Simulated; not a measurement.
The numbers below are computed, except where a source is named.
Ionisation ladder of ytterbium, from Yb21+ to Yb33+. Each ion is in the ground configuration listed by NIST, and IE = E(next ion) - E(this ion). Code: a radial shooting solver on a logarithmic mesh with Libxc functionals. Model: Dirac Kohn-Sham, LDA (Slater exchange, Perdew-Wang correlation), spin-unpolarised, spherical densities, point nucleus; open shells fill j = l - 1/2 first.

species  configuration  E (hartree)  IE, Delta-SCF (eV)  IE, NIST (eV)    kind  error (eV)
Yb21+    [Kr] 4d10 4f3  -13895.1668              573.27            580  theory        -6.7
Yb22+    [Kr] 4d10 4f2  -13874.0993              617.14            610  theory        +7.1
Yb23+    [Kr] 4d10 4f1  -13851.4200              662.16            651  theory       +11.2
Yb24+        [Kr] 4d10  -13827.0860              882.67            882  theory        +0.7
Yb25+         [Kr] 4d9  -13794.6484              927.85            924  theory        +3.8
Yb26+         [Kr] 4d8  -13760.5506              973.65            971  theory        +2.7
Yb27+         [Kr] 4d7  -13724.7695              1020.1           1019  theory        +1.1
Yb28+         [Kr] 4d6  -13687.2822              1067.1           1065  theory        +2.1
Yb29+         [Kr] 4d5  -13648.0662              1114.8           1114  theory        +0.8
Yb30+         [Kr] 4d4  -13607.0995              1177.1           1175  theory        +2.1
Yb31+         [Kr] 4d3  -13563.8426              1226.5           1224  theory        +2.5
Yb32+         [Kr] 4d2  -13518.7692              1276.5           1275  theory        +1.5
Yb33+         [Kr] 4d1  -13471.8579              1327.1           1324  theory        +3.1

Reference values: NIST Atomic Spectra Database (exp. = measured, semi-emp. = semi-empirical, theory = theoretical value adopted there). The ionisation energy per charge of the ion left behind rises most, in proportion, at Yb24+ ([Kr] 4d10), from 27.590 to 35.307 eV. Spin polarisation and multiplet splitting are left out, so open shells lie too high by an amount that depends on their filling.

Beside tabulated values, note that spin-unpolarised runs miss the spin-polarisation part of the exchange energy of open shells.

Cost: 14 timed runs behind this took 0.09 to 2.7 s of wall time each (median 0.1 s), on one thread (processor not recorded).
